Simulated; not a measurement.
Input:
A basis named .json is the Basis Set Exchange file of that set.

Input:
```yaml
crystal:
  periodic: [false, false, false]
  atoms:
    - {symbol: In, position_ang: [-0.00000000, -0.00000000, -0.67617906]}
    - {symbol: Cl, position_ang: [0.00000000, 0.00000000, 1.94898670]}
basis:
  gaussian:
    orbitals: def2-QZVPPD.json
    fitting: {mean_field: def2-universal-jkfit, correlation: def2-QZVPPD-RIFIT.json}
total_charge: -1
magnetization: {spin_polarized: true, initial_magnetization: 1}
correlation: {method: mp2, electrons: outside_noble_gas}
```

**Question.** Which total energy does the run end on?

**Answer.** -649.09380 Eh (RI-MP2/def2-QZVPPD). The basis has 167 functions.
